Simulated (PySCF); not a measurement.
Method used: PBE0/pcSseg-1 in PySCF (dipole) on a GFN2-xTB geometry, gas phase. Rigid rotors, one computed conformer each.

Species:
1. `CC#C[Si@H]1CC=C(C#N)C1`
2. `[F:1][CH:2]([F:3])[CH:4]1[SiH2:5][CH2:6][SiH2:7]1` with F1–C2–C4–Si5 52°
3. `[CH3:1][CH2:2][N:3]=[C:4]1[CH2:5][CH2:6][CH2:7][CH2:8]1` with C1–C2–N3–C4 178°, N3–C4–C5–C6 172°, C4–C5–C6–C7 29°, C5–C6–C7–C8 -38°, C6–C7–C8–C4 33°

Rotational constants (MHz) and dipole components (D):

| set | A | B | C | μa | μb | μc |
| --- | --- | --- | --- | --- | --- | --- |
| P | 2354 | 523.1 | 482.8 | 5.23 | 1.87 | 0.37 |
| Q | 2631 | 1382 | 1119 | 1.85 | 0.62 | 1.08 |
| R | 5646 | 1063 | 934.0 | 1.35 | 1.47 | 0.08 |

Question: Match each set to its species.

Answer: P = 1, Q = 2, R = 3.

- 1 (set P): mass 147.1 u, 10 heavy atoms, longest extent 9.1 Å, C1, near-prolate asymmetric top, Ia, Ib, Ic = 214.7, 966.0, 1046.7 u·Å².
- 2 (set Q): mass 138.0 u, 7 heavy atoms, longest extent 5.5 Å, C1, asymmetric top, Ia, Ib, Ic = 192.1, 365.7, 451.5 u·Å².
- 3 (set R): mass 111.1 u, 8 heavy atoms, longest extent 7.8 Å, C1, near-prolate asymmetric top, Ia, Ib, Ic = 89.5, 475.3, 541.1 u·Å².

Each constant is 505379 MHz·u·Å² over a principal moment. Point groups hold within 0.08 Å; constants that symmetry makes equal can differ a little in the computed geometry, and forbidden dipole components can keep a residue. No structure here is proved a minimum.

Time and hardware: 3 timed runs behind this (PBE0/pcSseg-1 NMR shielding; inputs of 15 to 21 atoms) needed 17 to 55 s of wall time each, on one thread of Intel Xeon 6975P-C (where recorded). Some hosts were shared with other jobs.
